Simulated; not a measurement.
Trial structure: Al2F4, start arrangement: two monomers face to face.

```xyz
6

Al     0.0000     0.0000    -1.7100
Al     0.0000     0.0000     1.7100
F      1.7800     0.0000    -1.7100
F     -1.7800     0.0000    -1.7100
F      0.0000     1.7800     1.7100
F      0.0000    -1.7800     1.7100
```
Charge 0, spin multiplicity 1.

Task: Where does a relaxation with PBE0-D3(BJ)/def2-TZVP, restricted take it?

Result: After 8 energy evaluations the energy has fallen by 100.5 kcal/mol and the atoms rearrange to a network that is three-dimensional, 5 bonds (2 Al with 3 neighbours, 4 F with 1 neighbour), SMILES [F][Al]([F])[Al]([F])[F]. Against the start: Newly counted as bonds: Al1–Al2 (3.42 → 2.54 Å). The end point (D2d): very flat minimum (lowest mode 17 cm⁻¹; its symmetry is not resolved).

Final geometry:
```xyz
6

Al     0.0000     0.0000    -1.2691
Al     0.0000     0.0000     1.2691
F      1.4101     0.0000    -2.1098
F     -1.4101     0.0000    -2.1098
F      0.0000     1.4101     2.1098
F      0.0000    -1.4101     2.1098
```

Bonds are judged by distance (1.2 times the sum of covalent radii, 1.32 for bridging hydrogen, 1.5 where pieces are held stiffly; atoms across a flat four-ring of two O, N, S or halogen bridges, and doubly bridged s-block atoms, are not joined).
